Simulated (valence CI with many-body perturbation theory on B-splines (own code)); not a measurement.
Fr XLIX: what each term of the Hamiltonian does

Calculated by relativistic CI+MBPT: three valence electrons over a frozen Dirac-Fock core [Kr], a basis of 9 s, 9 p, 10 d, 8 f, 5 g, 3 h, 1 i functions for each j, with the one-electron correlation potential Σ1 (screened to all orders), the two-electron term Σ2, the three-electron term Σ3, Breit, model QED; selected single and double excitations, second order for the rest (own B-spline code, finite nucleus).

No measured spectrum was set against this ion. As an estimate, large intervals hold to a few tenths of a per cent, small ones and those within an open d or f shell to about a per cent. Only levels of the ground parity were solved; by the run's estimate the other parity begins above the list, which can be wrong where configurations are misplaced.

Each rung adds one term. CI alone is the Dirac-Coulomb CI over the frozen core; QED comes last and gives the full result, which names the levels. Energies are above (4d3/2^3) J=3/2 on the same rung, in cm⁻¹.

Levels are named by their leading jj configuration (3d3/2^4 stands for four electrons in 3d with j = 3/2), which in mixed levels can hold well under half, so a name can repeat and another be missing. Letters in brackets count levels of one name in rising energy.

```csv
Level,CI alone,Σ1,Σ2,Σ3,Breit,QED,Full
(4d3/2^2 4d5/2) J=5/2 [a],323773,+1158,+662,+129,-6590,+889,320021
(4d3/2^2 4d5/2) J=3/2,346072,+1148,-244,+537,-6152,+880,342241
(4d3/2^2 4d5/2) J=9/2,371010,+1182,-2453,-4,-8480,+887,362141
(4d3/2^2 4d5/2) J=7/2,369789,+1187,-1587,-192,-7882,+897,362213
(4d3/2^2 4d5/2) J=1/2,368775,+1153,-783,+542,-6440,+885,364130
(4d3/2^2 4d5/2) J=5/2 [b],462748,+1190,-2229,-427,-6521,+910,455671
(4d3/2 4d5/2^2) J=7/2 [a],683399,+2305,+1015,+75,-13346,+1772,675219
(4d3/2 4d5/2^2) J=9/2,706457,+2331,-352,+154,-14526,+1783,695847
(4d3/2 4d5/2^2) J=3/2 [a],719345,+2303,+1371,-163,-12408,+1776,712224
(4d3/2 4d5/2^2) J=1/2,731877,+2309,+616,+464,-12712,+1779,724332
(4d3/2 4d5/2^2) J=5/2 [a],737016,+2293,-966,-450,-12695,+1763,726960
(4d3/2 4d5/2^2) J=11/2,747944,+2349,-2860,-18,-15549,+1780,733647
(4d3/2 4d5/2^2) J=5/2 [b],776485,+2342,-1637,-604,-13330,+1790,765046
(4d3/2 4d5/2^2) J=7/2 [b],779197,+2328,-2743,-357,-13930,+1773,766269
(4d3/2 4d5/2^2) J=3/2 [b],853386,+2332,+522,-759,-12270,+1792,845003
(4d5/2^3) J=9/2,1063500,+3470,+1247,-156,-20379,+2671,1050350
(4d5/2^3) J=3/2,1113150,+3454,+872,-305,-18899,+2662,1100930
(4d5/2^3) J=5/2,1151920,+3437,+2811,-876,-18682,+2657,1141270
```

The middle columns are the shifts that each term adds.

Problem. How does the ionisation energy move along the ladder, and which term matters most?

Solution. CI alone 2630.8, + Σ1 2633.8, + Σ2 2635.7, + Σ3 2635.6, + Breit 2633.5, + QED 2633.6 eV. The largest step is Σ1, 3.0 eV. NIST lists 2631 ± 4 eV (theoretical).

Run time: the run behind this took 65 s on one thread of Arm Neoverse V1. The host was shared with other jobs.
